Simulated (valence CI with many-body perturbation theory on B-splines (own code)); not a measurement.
# Forbidden lines of Lv CX

Method: valence CI with perturbative core correlation (CI+MBPT): five valence electrons over a frozen Dirac-Fock core [He], a basis of 11 s, 11 p, 10 d, 8 f, 5 g, 2 h functions for each j, with the one-electron correlation potential Σ1, the two-electron term Σ2, the three-electron term Σ3, Breit, model QED; selected CI, second order for the rest, scaled by the run's own slope (own B-spline code, finite nucleus).

No measured spectrum was set against this ion. As an estimate, large intervals hold to a few tenths of a per cent, small ones and those within an open d or f shell to about a per cent. Among the levels kept, up to 5200 cm⁻¹ of a level comes from second order outside the variational space, and about a tenth of that is noise between levels of different J, which matters for small intervals. The start configuration was taken from a lighter ion of the sequence.

Lines 51 to 100 of 105 in falling wavelength, among levels below 324980 × 10³ cm⁻¹, chosen from the decays that carry over 1 % of a level's rate. Wavelengths and rates use the calculated energies. Electric multipoles are in the length gauge, E1 and E2 with the static RPA response of the core. S is in atomic units (e²a₀⁴ for E2 and M2, e²a₀⁶ for E3), for M1 in squared Bohr magnetons. Weak lines are less certain than strong ones. Lines between different terms over intervals too small for the method are left out, as are lines whose strength nearly cancels. The highest levels of a list are the least certain.

Levels are named by their leading jj configuration (3d3/2^4 stands for four electrons in 3d with j = 3/2), which in mixed levels can hold well under half, so a name can repeat and another be missing. Letters in brackets count levels of one name in rising energy.

```
λ vac (nm)                               Upper                       Lower  Type   A (s⁻¹)  S (a.u.)
   0.06087  (2s^2 2p1/2 2p3/2 3p1/2) J=3/2 [b]  (2s^2 2p1/2 2p3/2^2) J=3/2    M1  3.56e+12  1.19e-01
   0.06087  (2s^2 2p1/2 2p3/2 3p1/2) J=3/2 [b]  (2s^2 2p1/2 2p3/2^2) J=3/2    E2  2.66e+12  7.95e-07
   0.05126  (2s^2 2p1/2 2p3/2 3p3/2) J=3/2 [b]  (2s^2 2p1/2 2p3/2^2) J=1/2    E2  8.70e+12  1.10e-06
   0.05125  (2s^2 2p1/2 2p3/2 3p3/2) J=5/2 [b]  (2s^2 2p1/2 2p3/2^2) J=1/2    E2  8.76e+12  1.66e-06
   0.05125      (2s 2p1/2^2 2p3/2 3p3/2) J=7/2  (2s 2p1/2^2 2p3/2^2) J=5/2    E2  1.56e+13  3.95e-06
   0.05121  (2s 2p1/2^2 2p3/2 3p3/2) J=1/2 [b]  (2s 2p1/2^2 2p3/2^2) J=3/2    E2  2.74e+13  1.72e-06
   0.05121          (2s^2 2p1/2^2 3p3/2) J=3/2  (2s^2 2p1/2^2 2p3/2) J=3/2    E2  2.18e+13  2.75e-06
   0.05120  (2s 2p1/2^2 2p3/2 3p3/2) J=3/2 [a]  (2s 2p1/2^2 2p3/2^2) J=5/2    E2  1.07e+13  1.34e-06
   0.05112  (2s^2 2p1/2 2p3/2 3p3/2) J=5/2 [a]  (2s^2 2p1/2 2p3/2^2) J=5/2    E2  3.48e+12  6.52e-07
   0.05112      (2s^2 2p1/2 2p3/2 3p3/2) J=7/2  (2s^2 2p1/2 2p3/2^2) J=5/2    E2  1.58e+13  3.93e-06
   0.05111  (2s^2 2p1/2 2p3/2 3p3/2) J=1/2 [a]  (2s^2 2p1/2 2p3/2^2) J=5/2    E2  5.83e+12  3.63e-07
   0.05111  (2s^2 2p1/2 2p3/2 3p3/2) J=3/2 [a]  (2s^2 2p1/2 2p3/2^2) J=5/2    E2  1.21e+13  1.51e-06
   0.05110  (2s^2 2p1/2 2p3/2 3p3/2) J=5/2 [a]  (2s^2 2p1/2 2p3/2^2) J=3/2    E2  1.40e+13  2.62e-06
   0.05110  (2s^2 2p1/2 2p3/2 3p3/2) J=1/2 [a]  (2s^2 2p1/2 2p3/2^2) J=3/2    E2  1.18e+13  7.31e-07
   0.05110  (2s^2 2p1/2 2p3/2 3p3/2) J=3/2 [a]  (2s^2 2p1/2 2p3/2^2) J=3/2    E2  5.26e+12  6.54e-07
   0.05109  (2s 2p1/2^2 2p3/2 3p3/2) J=1/2 [a]  (2s 2p1/2^2 2p3/2^2) J=5/2    E2  2.54e+13  1.58e-06
   0.05088  (2s^2 2p1/2 2p3/2 3p3/2) J=1/2 [b]  (2s^2 2p1/2 2p3/2^2) J=5/2    E2  2.77e+13  1.69e-06
   0.05086  (2s^2 2p1/2 2p3/2 3p3/2) J=1/2 [b]  (2s^2 2p1/2 2p3/2^2) J=3/2    E2  1.65e+13  1.00e-06
   0.04938      (2s 2p1/2^2 2p3/2 3d5/2) J=9/2  (2s 2p1/2^2 2p3/2^2) J=5/2    M2  3.09e+12  8.11e-07
   0.04938      (2s 2p1/2^2 2p3/2 3d5/2) J=9/2  (2s 2p1/2^2 2p3/2^2) J=5/2    E3  2.08e+11  4.73e-08
   0.04923      (2s^2 2p1/2 2p3/2 3d5/2) J=9/2  (2s^2 2p1/2 2p3/2^2) J=5/2    M2  3.10e+12  7.99e-07
   0.04923      (2s^2 2p1/2 2p3/2 3d5/2) J=9/2  (2s^2 2p1/2 2p3/2^2) J=5/2    E3  2.11e+11  4.69e-08
   0.04922  (2s^2 2p1/2 2p3/2 3d5/2) J=7/2 [a]  (2s^2 2p1/2 2p3/2^2) J=3/2    M2  2.71e+12  5.60e-07
   0.03774          (2s^2 2p1/2^2 4p3/2) J=3/2  (2s^2 2p1/2^2 2p3/2) J=3/2    E2  8.47e+12  2.31e-07
   0.03728          (2s^2 2p1/2^2 4f5/2) J=5/2  (2s^2 2p1/2^2 2p3/2) J=3/2    E2  2.34e+13  9.01e-07
   0.03711          (2s^2 2p1/2^2 4f7/2) J=7/2  (2s^2 2p1/2^2 2p3/2) J=3/2    E2  9.48e+13  4.76e-06
   0.03365          (2s^2 2p1/2^2 5p3/2) J=3/2  (2s^2 2p1/2^2 2p3/2) J=3/2    E2  4.16e+12  6.40e-08
   0.03346          (2s^2 2p1/2^2 5f5/2) J=5/2  (2s^2 2p1/2^2 2p3/2) J=3/2    E2  1.61e+13  3.63e-07
   0.03339          (2s^2 2p1/2^2 5f7/2) J=7/2  (2s^2 2p1/2^2 2p3/2) J=3/2    E2  6.55e+13  1.94e-06
   0.03269  (2s^2 2p1/2 2p3/2 3p3/2) J=5/2 [a]  (2s^2 2p1/2^2 2p3/2) J=3/2    M1  6.91e+12  5.37e-02
   0.03269  (2s^2 2p1/2 2p3/2 3p3/2) J=5/2 [a]  (2s^2 2p1/2^2 2p3/2) J=3/2    E2  3.54e+12  7.08e-08
   0.03269      (2s^2 2p1/2 2p3/2 3p3/2) J=7/2  (2s^2 2p1/2^2 2p3/2) J=3/2    E2  2.09e+13  5.57e-07
   0.03269  (2s^2 2p1/2 2p3/2 3p3/2) J=1/2 [a]  (2s^2 2p1/2^2 2p3/2) J=3/2    E2  8.68e+12  5.79e-08
   0.03269  (2s^2 2p1/2 2p3/2 3p3/2) J=1/2 [a]  (2s^2 2p1/2^2 2p3/2) J=3/2    M1  4.78e+12  1.24e-02
   0.03269  (2s^2 2p1/2 2p3/2 3p3/2) J=3/2 [a]  (2s^2 2p1/2^2 2p3/2) J=3/2    E2  1.71e+13  2.28e-07
   0.03264  (2s^2 2p1/2 2p3/2 3p3/2) J=3/2 [b]  (2s^2 2p1/2^2 2p3/2) J=3/2    M1  6.54e+12  3.38e-02
   0.03264  (2s^2 2p1/2 2p3/2 3p3/2) J=3/2 [b]  (2s^2 2p1/2^2 2p3/2) J=3/2    E2  3.87e+12  5.12e-08
   0.03264  (2s^2 2p1/2 2p3/2 3p3/2) J=5/2 [b]  (2s^2 2p1/2^2 2p3/2) J=3/2    E2  1.78e+13  3.54e-07
   0.03260  (2s^2 2p1/2 2p3/2 3p3/2) J=1/2 [b]  (2s^2 2p1/2^2 2p3/2) J=3/2    E2  1.22e+13  8.03e-08
   0.03260  (2s^2 2p1/2 2p3/2 3p3/2) J=1/2 [b]  (2s^2 2p1/2^2 2p3/2) J=3/2    M1  3.41e+12  8.77e-03
   0.03212  (2s 2p1/2^2 2p3/2 3d3/2) J=5/2 [a]  (2s^2 2p1/2^2 2p3/2) J=3/2    E2  1.23e+14  2.25e-06
   0.03211      (2s 2p1/2^2 2p3/2 3d3/2) J=7/2  (2s^2 2p1/2^2 2p3/2) J=3/2    E2  2.07e+14  5.06e-06
   0.03211  (2s 2p1/2^2 2p3/2 3d3/2) J=3/2 [a]  (2s^2 2p1/2^2 2p3/2) J=3/2    E2  4.47e+13  5.45e-07
   0.03197  (2s 2p1/2^2 2p3/2 3d3/2) J=3/2 [b]  (2s^2 2p1/2^2 2p3/2) J=3/2    E2  1.61e+14  1.92e-06
   0.03197  (2s 2p1/2^2 2p3/2 3d3/2) J=5/2 [b]  (2s^2 2p1/2^2 2p3/2) J=3/2    E2  1.01e+14  1.80e-06
   0.03195  (2s 2p1/2^2 2p3/2 3d3/2) J=1/2 [b]  (2s^2 2p1/2^2 2p3/2) J=3/2    E2  2.07e+14  1.23e-06
   0.03191  (2s^2 2p1/2 2p3/2 3d5/2) J=7/2 [a]  (2s^2 2p1/2^2 2p3/2) J=3/2    M2  2.90e+12  6.86e-08
   0.03191      (2s^2 2p1/2 2p3/2 3d5/2) J=9/2  (2s^2 2p1/2^2 2p3/2) J=3/2    E3  1.11e+12  1.19e-08
   0.03179          (2s^2 2p1/2^2 6p3/2) J=3/2  (2s^2 2p1/2^2 2p3/2) J=3/2    E2  1.97e+12  2.28e-08
   0.03165          (2s^2 2p1/2^2 6f7/2) J=7/2  (2s^2 2p1/2^2 2p3/2) J=3/2    E2  4.85e+13  1.10e-06
```

The calculation behind this took 72 s of wall time on one thread of Arm Neoverse V1. The host was shared with other jobs, which can slow a run.
